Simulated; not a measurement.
def2 core potentials replace the inner electrons of Sn.

Z-matrix (Å, degrees):
```
Sn
N 1 2.0301
C 2 1.4348 1 121.15
H 3 1.1024 2 111.13 1 -21.43
H 3 1.1091 4 106.84 2 121.66
H 3 1.1117 4 107.08 5 113.99
C 2 1.4364 3 114.63 4 177.94
H 7 1.1011 2 110.15 3 178.85
H 7 1.1092 8 107.60 2 -121.56
H 7 1.1120 8 107.73 9 -114.63
N 1 2.0367 2 111.48 3 -80.14
C 11 1.4348 1 122.03 2 161.62
H 12 1.1022 11 111.07 1 -23.44
H 12 1.1089 13 106.78 11 121.48
H 12 1.1128 13 107.11 14 113.84
C 11 1.4364 12 114.66 13 177.33
H 16 1.1013 11 110.62 12 -176.54
H 16 1.1087 17 106.99 11 -121.13
H 16 1.1122 17 107.41 18 -114.32
N 1 2.0418 2 101.19 3 166.39
C 20 1.4354 1 120.46 2 143.18
H 21 1.1015 20 110.44 1 -23.80
H 21 1.1089 22 107.15 20 121.21
H 21 1.1125 22 107.49 23 114.26
C 20 1.4361 21 114.73 22 179.46
H 25 1.1021 20 110.69 21 -177.02
H 25 1.1090 26 106.88 20 -121.12
H 25 1.1128 26 107.59 27 -114.07
C 1 2.1504 2 108.63 3 41.98
H 29 1.1022 1 107.93 2 178.93
H 29 1.1027 30 106.62 13 -71.54
C 29 1.5244 30 111.18 31 -121.50
H 32 1.1048 29 109.91 30 -176.19
H 32 1.1048 33 105.32 29 -118.27
C 32 1.5247 33 109.09 34 -116.85
H 35 1.1045 32 109.03 33 179.90
H 35 1.1046 36 105.69 32 -116.95
C 35 1.5203 36 109.84 37 -118.40
H 38 1.1005 35 111.70 36 58.07
H 38 1.1020 39 107.58 35 -122.32
H 38 1.1020 39 107.58 40 -115.32
```
Charge 0, multiplicity 1.

### Question
What HOMO–LUMO gap, hole reorganisation energy (four-point), total energy, adiabatic ionisation energy (no zero-point term) and dipole moment does PBE0-D3(BJ)/def2-SVP run with an electronic-structure code give?

### Answer

| Property | Result |
|---|---|
| HOMO–LUMO gap | 6.10 eV |
| hole reorganisation energy (four-point) | 1.018 eV |
| total energy | -774.7960 Ha |
| adiabatic ionisation energy (no zero-point term) | 6.64 eV |
| dipole moment | 1.27 D |
